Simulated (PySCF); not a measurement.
Atoms are numbered as in `[CH3:1][O:2][SiH2:3][GeH3:4]` (H(Xn): hydrogen on atom n).

Geometry: PBE0-D3(BJ)/def2-SVP; GIAO shifts from PySCF 2.14.0 with density-fitted response routines, gas phase, non-relativistic, averaged over equivalent atoms.

At PBE0/STO-3G (45 basis functions, 3.8 s wall time on 1 thread of an Arm Neoverse V1, shared host):
| atoms | δ (ppm) |
| --- | --- |
| C1 | 48.7 |
| O2 | -93.8 |
| Si3 | -31.6 |
| Ge4 | -206.4 |
| H(Si3) | 2.21 |
| H(Ge4) | 1.79 |
| H(C1) | 1.48 |

References, each an isolated molecule treated in the same way: TMS for ¹³C (234.69 ppm) and ²⁹Si (517.60 ppm) and ¹H (32.60 ppm); ¹⁷O (341.71 ppm) vs H2O; GeMe4 for ⁷³Ge (2052.28 ppm).

Predict the values at BHandHLYP/pcSseg-2 on the same geometry.

## Answers


```json
{"atoms": "C1", "δ at BHandHLYP/pcSseg-2": "55.9", "change": "+7.2"}
{"atoms": "O2", "δ at BHandHLYP/pcSseg-2": "-12.4", "change": "+81.4"}
{"atoms": "Si3", "δ at BHandHLYP/pcSseg-2": "-17.6", "change": "+14.0"}
{"atoms": "Ge4", "δ at BHandHLYP/pcSseg-2": "-326.0", "change": "-119.6"}
{"atoms": "H(Si3)", "δ at BHandHLYP/pcSseg-2": "5.03", "change": "+2.82"}
{"atoms": "H(Ge4)", "δ at BHandHLYP/pcSseg-2": "3.39", "change": "+1.60"}
{"atoms": "H(C1)", "δ at BHandHLYP/pcSseg-2": "3.47", "change": "+1.99"}
```

Shifts are taken against calculated references (same method and geometry level): ¹³C (184.26 ppm) and ²⁹Si (345.75 ppm) and ¹H (31.45 ppm) against TMS; ¹⁷O (326.63 ppm) against H2O; GeMe4 for ⁷³Ge (1371.94 ppm).

The largest change is at Ge4 (germanium bonded to Si, 3 H). Cost: 290 basis functions, 39 s wall time on 1 thread of an Arm Neoverse V1, shared host.

Relativistic effects, spin–orbit coupling among them, are left out; they matter for Ge and for the light atoms bonded to it. Experimental scales use liquid or dissolved standards, which lie at an offset from isolated H2O (liquid H2O: subtract about 36 ppm).
